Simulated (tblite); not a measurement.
Record of a relaxation.

Compound: C₂H₁₀BP.
SMILES with atom numbers: `[BH3-:1][PH+:2]([CH3:3])[CH3:4]` (hydrogens: H5, H6, H7 on B1; H8 on P2; H9, H10, H11 on C3; H12, H13, H14 on C4)

Computed with GFN2-xTB (tblite), gas phase: L-BFGS steps from a force-field or distance-geometry start until the largest atomic force falls under 0.01 eV/Å. 12 of its 108 geometries are shown.

Step 0: E = -356.8016 eV, largest atomic force 2.264 eV/Å
```
atom  x, y, z in Å  |  force x, y, z in eV/Å
B1     -1.398   -1.025    0.217   -1.054   0.103   0.001
P2      0.034    0.016   -0.432   -1.718  -1.391   0.487
C3     -0.175    1.679    0.208   -0.477   1.590  -0.286
C4      1.648   -0.695   -0.054    1.330  -0.210  -0.271
H5     -1.388   -1.183    1.397    0.483   0.005   0.028
H6     -2.405   -0.400   -0.046    0.237   0.150  -0.119
H7     -1.427   -2.016   -0.415    0.198  -0.521  -0.082
H8     -0.079    0.083   -1.827    0.615   0.299   0.278
H9      0.682    2.084    0.750   -0.114  -0.177   0.058
H10    -0.363    2.353   -0.659    0.089  -0.235   0.512
H11    -1.107    1.708    0.837    0.991  -0.163  -0.446
H12     1.929   -0.616    1.024   -0.412   0.056  -0.828
H13     1.631   -1.772   -0.335   -0.144   0.630   0.250
H14     2.418   -0.216   -0.685   -0.024  -0.135   0.417
```

Step 10: E = -357.1875 eV, largest atomic force 0.271 eV/Å
```
atom  x, y, z in Å  |  force x, y, z in eV/Å
B1     -1.516   -1.090    0.208   -0.202  -0.159   0.085
P2     -0.050   -0.041   -0.398   -0.131  -0.061  -0.117
C3     -0.159    1.703    0.179    0.070  -0.030   0.019
C4      1.648   -0.665   -0.082   -0.063   0.054   0.026
H5     -1.343   -1.210    1.389    0.000   0.112  -0.075
H6     -2.478   -0.419   -0.062    0.124  -0.146   0.042
H7     -1.483   -2.146   -0.353    0.029   0.150  -0.016
H8      0.086    0.163   -1.762   -0.044   0.032  -0.189
H9      0.730    2.018    0.718    0.078  -0.020   0.042
H10    -0.325    2.376   -0.659    0.012  -0.010  -0.037
H11    -1.022    1.755    0.840    0.049   0.030   0.049
H12     1.865   -0.562    0.978    0.051  -0.078   0.056
H13     1.636   -1.722   -0.349    0.048   0.022   0.088
H14     2.411   -0.161   -0.670   -0.023   0.104   0.026
```

Step 19: E = -357.2209 eV, largest atomic force 0.179 eV/Å
```
atom  x, y, z in Å  |  force x, y, z in eV/Å
B1     -1.543   -1.115    0.201   -0.106  -0.108   0.069
P2     -0.087   -0.052   -0.437    0.017   0.036  -0.043
C3     -0.124    1.686    0.173    0.046  -0.080  -0.006
C4      1.617   -0.641   -0.069   -0.091   0.045  -0.013
H5     -1.328   -1.169    1.385   -0.004  -0.014  -0.158
H6     -2.533   -0.494   -0.053    0.096  -0.022  -0.009
H7     -1.495   -2.176   -0.350    0.058   0.137   0.100
H8      0.085    0.188   -1.806   -0.045  -0.059   0.055
H9      0.794    1.946    0.690    0.092   0.008  -0.011
H10    -0.285    2.369   -0.655   -0.004   0.065  -0.031
H11    -0.954    1.780    0.868   -0.060  -0.018   0.047
H12     1.824   -0.552    0.995   -0.083   0.030   0.071
H13     1.674   -1.694   -0.333    0.024  -0.030  -0.065
H14     2.354   -0.075   -0.631    0.058   0.009  -0.006
```

Step 29: E = -357.2341 eV, largest atomic force 0.074 eV/Å
```
atom  x, y, z in Å  |  force x, y, z in eV/Å
B1     -1.547   -1.121    0.202   -0.005  -0.059   0.044
P2     -0.108   -0.053   -0.457    0.034   0.045  -0.032
C3     -0.098    1.679    0.168    0.006  -0.026  -0.022
C4      1.592   -0.625   -0.068   -0.038   0.008  -0.010
H5     -1.324   -1.161    1.379   -0.014   0.016  -0.042
H6     -2.542   -0.523   -0.066    0.010  -0.013  -0.005
H7     -1.460   -2.183   -0.329   -0.004   0.019   0.013
H8      0.044    0.162   -1.832    0.001   0.009   0.059
H9      0.848    1.907    0.655    0.004   0.014  -0.014
H10    -0.267    2.385   -0.641   -0.022   0.021  -0.018
H11    -0.904    1.776    0.892    0.003   0.008   0.013
H12     1.731   -0.546    1.010    0.015  -0.034   0.009
H13     1.694   -1.669   -0.354   -0.005  -0.019  -0.020
H14     2.341   -0.028   -0.583    0.015   0.010   0.025
```

Step 39: E = -357.2418 eV, largest atomic force 0.106 eV/Å
```
atom  x, y, z in Å  |  force x, y, z in eV/Å
B1     -1.536   -1.135    0.207   -0.024  -0.025   0.053
P2     -0.116   -0.038   -0.451    0.051   0.060  -0.071
C3     -0.086    1.705    0.150    0.004  -0.061  -0.004
C4      1.574   -0.634   -0.053   -0.051   0.000  -0.033
H5     -1.342   -1.130    1.391    0.001  -0.019  -0.066
H6     -2.543   -0.578   -0.096   -0.047   0.021  -0.009
H7     -1.412   -2.207   -0.299    0.037   0.067   0.043
H8      0.026    0.179   -1.826    0.061  -0.042   0.052
H9      0.895    1.942    0.559   -0.044   0.039   0.022
H10    -0.322    2.407   -0.648   -0.024  -0.059  -0.008
H11    -0.841    1.796    0.928    0.039   0.037   0.048
H12     1.674   -0.670    1.032   -0.018  -0.014  -0.020
H13     1.681   -1.643   -0.444    0.020  -0.026   0.005
H14     2.347    0.006   -0.472   -0.005   0.023  -0.010
```

Step 49: E = -357.2507 eV, largest atomic force 0.051 eV/Å
```
atom  x, y, z in Å  |  force x, y, z in eV/Å
B1     -1.535   -1.130    0.211    0.003  -0.012   0.016
P2     -0.120   -0.020   -0.443    0.006   0.013  -0.035
C3     -0.075    1.728    0.141   -0.005  -0.049  -0.012
C4      1.550   -0.656   -0.042   -0.023   0.014  -0.004
H5     -1.361   -1.090    1.396   -0.003   0.004  -0.017
H6     -2.561   -0.636   -0.129   -0.008   0.019  -0.005
H7     -1.336   -2.207   -0.259   -0.015   0.015   0.007
H8      0.057    0.183   -1.815    0.017   0.004   0.021
H9      0.930    2.015    0.448   -0.018   0.008  -0.033
H10    -0.416    2.387   -0.655   -0.017   0.013   0.031
H11    -0.750    1.828    0.989    0.019  -0.020   0.007
H12     1.604   -0.825    1.031    0.005   0.001   0.042
H13     1.682   -1.611   -0.547    0.012  -0.023   0.001
H14     2.332    0.034   -0.347    0.028   0.014  -0.018
```

Step 58: E = -357.2623 eV, largest atomic force 0.209 eV/Å
```
atom  x, y, z in Å  |  force x, y, z in eV/Å
B1     -1.546   -1.084    0.189   -0.016  -0.200   0.058
P2     -0.106   -0.032   -0.491    0.063   0.152  -0.025
C3     -0.090    1.702    0.125    0.057  -0.192   0.001
C4      1.549   -0.665   -0.015   -0.039  -0.023  -0.041
H5     -1.371   -1.010    1.376    0.045   0.037  -0.101
H6     -2.574   -0.602   -0.157    0.012   0.047  -0.058
H7     -1.354   -2.182   -0.234   -0.075  -0.022   0.008
H8      0.153    0.188   -1.853   -0.064  -0.014   0.086
H9      0.928    2.058    0.221    0.151   0.113   0.052
H10    -0.637    2.368   -0.535   -0.123  -0.064  -0.056
H11    -0.574    1.690    1.099    0.015   0.077   0.032
H12     1.556   -0.872    1.053   -0.016   0.076   0.066
H13     1.735   -1.605   -0.531   -0.055  -0.013  -0.052
H14     2.332    0.044   -0.269    0.045   0.026   0.029
```

Step 68: E = -357.2861 eV, largest atomic force 0.094 eV/Å
```
atom  x, y, z in Å  |  force x, y, z in eV/Å
B1     -1.549   -1.071    0.160   -0.012  -0.009   0.035
P2     -0.080   -0.041   -0.505    0.032   0.032  -0.027
C3     -0.092    1.676    0.131    0.036   0.063  -0.010
C4      1.562   -0.674    0.002   -0.017  -0.017  -0.017
H5     -1.359   -0.952    1.340   -0.022  -0.051  -0.025
H6     -2.547   -0.540   -0.204   -0.004   0.009  -0.025
H7     -1.416   -2.185   -0.232    0.002  -0.005  -0.007
H8      0.193    0.198   -1.859   -0.031   0.014   0.056
H9      0.889    2.151    0.078   -0.077  -0.047  -0.026
H10    -0.816    2.264   -0.434    0.034  -0.046   0.044
H11    -0.423    1.628    1.169    0.038   0.042  -0.031
H12     1.534   -0.867    1.074    0.020   0.004  -0.007
H13     1.741   -1.617   -0.514    0.011   0.014   0.036
H14     2.362    0.028   -0.229   -0.009  -0.004   0.004
```

Step 78: E = -357.2961 eV, largest atomic force 0.073 eV/Å
```
atom  x, y, z in Å  |  force x, y, z in eV/Å
B1     -1.558   -1.074    0.149   -0.017  -0.029  -0.035
P2     -0.078   -0.043   -0.487    0.003   0.004  -0.020
C3     -0.078    1.679    0.126    0.010   0.070  -0.010
C4      1.562   -0.680    0.022   -0.020   0.006   0.010
H5     -1.412   -0.976    1.334   -0.013  -0.007  -0.018
H6     -2.539   -0.535   -0.255   -0.016  -0.018   0.016
H7     -1.409   -2.184   -0.254   -0.018   0.005  -0.005
H8      0.177    0.223   -1.837   -0.001  -0.072   0.012
H9      0.865    2.182   -0.084   -0.040   0.021   0.004
H10    -0.900    2.214   -0.350    0.051  -0.007   0.028
H11    -0.259    1.663    1.200    0.020  -0.002   0.017
H12     1.510   -0.896    1.089    0.031   0.002   0.007
H13     1.763   -1.611   -0.506   -0.008   0.038   0.010
H14     2.357    0.038   -0.171    0.017  -0.011  -0.016
```

Step 88: E = -357.3033 eV, largest atomic force 0.027 eV/Å
```
atom  x, y, z in Å  |  force x, y, z in eV/Å
B1     -1.583   -1.082    0.123   -0.001  -0.005  -0.018
P2     -0.078   -0.050   -0.461   -0.015   0.008   0.006
C3     -0.062    1.685    0.128    0.010   0.002  -0.017
C4      1.572   -0.666    0.046   -0.016  -0.007   0.021
H5     -1.478   -1.033    1.313    0.004  -0.008   0.018
H6     -2.550   -0.520   -0.286    0.012   0.011  -0.006
H7     -1.442   -2.177   -0.320    0.015   0.000   0.002
H8      0.168    0.171   -1.819    0.002   0.001  -0.005
H9      0.827    2.219   -0.205   -0.002   0.002  -0.001
H10    -0.954    2.190   -0.239    0.009  -0.008  -0.009
H11    -0.099    1.679    1.216    0.000  -0.015   0.019
H12     1.544   -0.848    1.120    0.013   0.012   0.013
H13     1.770   -1.613   -0.453   -0.017   0.006  -0.013
H14     2.364    0.044   -0.185   -0.014  -0.001  -0.010
```

Step 97: E = -357.3039 eV, largest atomic force 0.021 eV/Å
```
atom  x, y, z in Å  |  force x, y, z in eV/Å
B1     -1.584   -1.084    0.120    0.000   0.003   0.001
P2     -0.081   -0.051   -0.458   -0.002   0.005   0.001
C3     -0.060    1.684    0.129    0.011   0.001  -0.013
C4      1.570   -0.663    0.049   -0.002  -0.005   0.000
H5     -1.481   -1.044    1.312   -0.001  -0.001   0.003
H6     -2.547   -0.514   -0.288   -0.002  -0.009   0.000
H7     -1.442   -2.176   -0.329    0.003  -0.001  -0.005
H8      0.167    0.166   -1.816   -0.001   0.003  -0.002
H9      0.828    2.216   -0.205    0.012   0.003  -0.001
H10    -0.950    2.191   -0.237   -0.015   0.003  -0.001
H11    -0.093    1.673    1.218   -0.008   0.005   0.019
H12     1.556   -0.828    1.126   -0.004   0.003   0.005
H13     1.759   -1.616   -0.441    0.003  -0.002   0.002
H14     2.358    0.044   -0.202    0.006  -0.008  -0.010
```

Step 107: E = -357.3045 eV, largest atomic force 0.009 eV/Å
```
atom  x, y, z in Å  |  force x, y, z in eV/Å
B1     -1.582   -1.089    0.121    0.000   0.003   0.001
P2     -0.083   -0.047   -0.452    0.001   0.001   0.000
C3     -0.060    1.688    0.136    0.004   0.002  -0.003
C4      1.571   -0.662    0.043    0.001   0.001   0.001
H5     -1.479   -1.066    1.313    0.001  -0.002  -0.003
H6     -2.548   -0.519   -0.279   -0.003  -0.005   0.001
H7     -1.435   -2.175   -0.345    0.002  -0.001   0.002
H8      0.156    0.171   -1.811    0.000   0.004  -0.001
H9      0.846    2.209   -0.169   -0.003   0.002   0.001
H10    -0.933    2.204   -0.261    0.001   0.000   0.001
H11    -0.132    1.682    1.223    0.002  -0.005  -0.003
H12     1.579   -0.784    1.126   -0.002  -0.002  -0.002
H13     1.737   -1.636   -0.414   -0.005   0.005   0.006
H14     2.363    0.023   -0.254    0.000  -0.005   0.000
```

Task: Summarise the path.

Result: The energy falls by 48.52 kJ/mol from step 0 to step 107; nine tenths of that is first reached at step 55. It never rises by more than 0.2 meV. The largest force goes from 2.264 to 0.009 eV/Å. Among the bonds P2–C3 changes most, from 1.794 to 1.832 Å; the atoms move by 0.481 Å rms after alignment.

What follows is the cost of the whole relaxation. The run took 0.46 s of wall time on one thread of an Arm Neoverse V1, on a shared host.
